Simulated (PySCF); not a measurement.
C3H12GaN, charge +1, sextet, geometry from GFN2-xTB of the parent state (such geometries of metal compounds can be far from the true shape) (a state made from the parent by changing its charge; the spin is typed, not shown lowest); M062X/STO-3G in PySCF.

Here is a job for PySCF.
```python
from pyscf import gto, scf, dft

mol = gto.Mole()
mol.atom = '''
    Ga   -0.127611    0.067919    0.105565
    C     0.098464    2.117438   -0.157727
    H     1.106638    2.402004    0.145501
    H    -0.634998    2.628543    0.466040
    H    -0.074192    2.358432   -1.207216
    C     0.470570   -0.728865    1.936913
    H     1.451088   -0.324147    2.188517
    H     0.505173   -1.815054    1.849983
    H    -0.260124   -0.436259    2.690658
    C    -1.806633   -0.825940   -0.747163
    H    -2.683705   -0.514177   -0.180395
    H    -1.690835   -1.908639   -0.693017
    H    -1.890896   -0.491964   -1.781543
    N     1.471704   -0.698249   -1.224705
    H     1.510995   -1.719468   -1.236399
    H     2.398051   -0.373254   -0.940286
    H     1.342403   -0.399556   -2.193576
'''
mol.basis = 'sto-3g'
mol.charge = 1
mol.spin = 5
mol.verbose = 4
mol.build()

mf = dft.UKS(mol)
mf.xc = 'm062x'
mf.kernel()
```

Problem. Write the output that PySCF gives for this input, abridged.

Solution. 
```
PySCF version 2.14.0

[INPUT] verbose = 4
[INPUT] num. atoms = 17
[INPUT] num. electrons = 67
[INPUT] charge = 1
[INPUT] spin (= nelec alpha-beta = 2S) = 5
[INPUT] symmetry False subgroup None
[INPUT] Mole.unit = angstrom
[INPUT] Symbol           X                Y                Z      unit          X                Y                Z       unit  Magmom
[...]
nuclear repulsion = 382.480325076899
number of shells = 32
number of NR pGTOs = 150
number of NR cGTOs = 50
basis = sto-3g
ecp = {}

******** <class 'pyscf.dft.uks.UKS'> ********
method = UKS
initial guess = minao
damping factor = 0
level_shift factor = 0
DIIS = <class 'pyscf.scf.diis.CDIIS'>
diis_start_cycle = 1
diis_space = 8
diis_damp = 0
SCF conv_tol = 1e-09
SCF conv_tol_grad = None
SCF max_cycles = 50
direct_scf = True
direct_scf_tol = 1e-13
number electrons alpha = 36  beta = 31
XC library pyscf.dft.libxc version 7.1.2
    S. Lehtola, C. Steigemann, M. J. T. Oliveira, and M. A. L. Marques,  SoftwareX 7, 1–5 (2018)
XC functionals = m062x
    Y. Zhao and D. G. Truhlar,  Theor. Chem. Acc. 120, 215 (2008)
    Y. Zhao and D. G. Truhlar,  Theor. Chem. Acc. 120, 215 (2008)
radial grids:
    Treutler-Ahlrichs [JCP 102, 346 (1995); DOI:10.1063/1.469408] (M4) radial grids

becke partition: Becke, JCP 88, 2547 (1988); DOI:10.1063/1.454033
pruning grids: <function nwchem_prune>
grids dens level: 3
symmetrized grids: False
atomic radii adjust function: <function treutler_atomic_radii_adjust>
small_rho_cutoff = 0
Set gradient conv threshold to 3.16228e-05
tot grids = 194856
init E= -2073.92868173442

cycle= 1 E= -2075.17441825971  delta_E= -1.25  |g|= 0.477  |ddm|= 3.95

cycle= 2 E= -2045.49192540223  delta_E= 29.7  |g|= 7.41  |ddm|= 6.95

cycle= 3 E= -2073.41500634115  delta_E= -27.9  |g|= 1.51  |ddm|= 6.47

cycle= 4 E= -2075.03274521608  delta_E= -1.62  |g|= 0.893  |ddm|= 1.09

cycle= 5 E= -2075.33620385475  delta_E= -0.303  |g|= 0.63  |ddm|= 0.325

cycle= 6 E= -2075.61860515989  delta_E= -0.282  |g|= 0.183  |ddm|= 0.647

cycle= 7 E= -2075.65312974138  delta_E= -0.0345  |g|= 0.0636  |ddm|= 0.265

cycle= 8 E= -2075.65994473186  delta_E= -0.00681  |g|= 0.0104  |ddm|= 0.175

cycle= 9 E= -2075.66024109287  delta_E= -0.000296  |g|= 0.00478  |ddm|= 0.0419

cycle= 10 E= -2075.66028908072  delta_E= -4.8e-05  |g|= 0.00271  |ddm|= 0.0136

cycle= 11 E= -2075.66030780957  delta_E= -1.87e-05  |g|= 0.0023  |ddm|= 0.0105

cycle= 12 E= -2075.66031936881  delta_E= -1.16e-05  |g|= 0.00221  |ddm|= 0.0043

[...]

cycle= 22 E= -2075.65996739562  delta_E= 7.13e-07  |g|= 0.000789  |ddm|= 0.02

cycle= 23 E= -2075.65996882503  delta_E= -1.43e-06  |g|= 0.000764  |ddm|= 0.00419

cycle= 24 E= -2075.65996977998  delta_E= -9.55e-07  |g|= 0.000758  |ddm|= 0.00883

cycle= 25 E= -2075.65997124935  delta_E= -1.47e-06  |g|= 0.000755  |ddm|= 0.00922

cycle= 26 E= -2075.65997419451  delta_E= -2.95e-06  |g|= 0.000743  |ddm|= 0.00881

cycle= 27 E= -2075.65998404581  delta_E= -9.85e-06  |g|= 0.000699  |ddm|= 0.0136

cycle= 28 E= -2075.66001503793  delta_E= -3.1e-05  |g|= 0.000572  |ddm|= 0.051

cycle= 29 E= -2075.66004111916  delta_E= -2.61e-05  |g|= 0.000551  |ddm|= 0.056

cycle= 30 E= -2075.6600775798  delta_E= -3.65e-05  |g|= 0.00083  |ddm|= 0.0669

cycle= 31 E= -2075.66005346032  delta_E= 2.41e-05  |g|= 0.000514  |ddm|= 0.0407

cycle= 32 E= -2075.66006293827  delta_E= -9.48e-06  |g|= 0.0006  |ddm|= 0.019

cycle= 33 E= -2075.6600674616  delta_E= -4.52e-06  |g|= 0.000583  |ddm|= 0.0346

cycle= 34 E= -2075.6600644234  delta_E= 3.04e-06  |g|= 0.000515  |ddm|= 0.00797

cycle= 35 E= -2075.66005889861  delta_E= 5.52e-06  |g|= 0.000379  |ddm|= 0.0182

cycle= 36 E= -2075.66005751285  delta_E= 1.39e-06  |g|= 0.00033  |ddm|= 0.00566

cycle= 37 E= -2075.66005431189  delta_E= 3.2e-06  |g|= 0.000303  |ddm|= 0.0139

cycle= 38 E= -2075.6600551014  delta_E= -7.9e-07  |g|= 0.000309  |ddm|= 0.00419

cycle= 39 E= -2075.66005655716  delta_E= -1.46e-06  |g|= 0.000289  |ddm|= 0.00851

cycle= 40 E= -2075.66005698038  delta_E= -4.23e-07  |g|= 0.000289  |ddm|= 0.0037

cycle= 41 E= -2075.66005751503  delta_E= -5.35e-07  |g|= 0.000289  |ddm|= 0.00546

cycle= 42 E= -2075.6600569072  delta_E= 6.08e-07  |g|= 0.000287  |ddm|= 0.0032

cycle= 43 E= -2075.66005698937  delta_E= -8.22e-08  |g|= 0.000285  |ddm|= 0.00113

cycle= 44 E= -2075.66005772463  delta_E= -7.35e-07  |g|= 0.000282  |ddm|= 0.00333

cycle= 45 E= -2075.66005838519  delta_E= -6.61e-07  |g|= 0.000281  |ddm|= 0.00426

cycle= 46 E= -2075.66005671116  delta_E= 1.67e-06  |g|= 0.000279  |ddm|= 0.00586

cycle= 47 E= -2075.66005660998  delta_E= 1.01e-07  |g|= 0.000279  |ddm|= 0.000452

cycle= 48 E= -2075.66005665704  delta_E= -4.71e-08  |g|= 0.000279  |ddm|= 0.000474

cycle= 49 E= -2075.66005683142  delta_E= -1.74e-07  |g|= 0.000279  |ddm|= 0.00196

cycle= 50 E= -2075.66005651873  delta_E= 3.13e-07  |g|= 0.000279  |ddm|= 0.00269
SCF not converged.
SCF energy = -2075.66005651873 after 50 cycles  <S^2> = 8.7555432  2S+1 = 6.0018475
```

The run did not converge; its last values are not results.
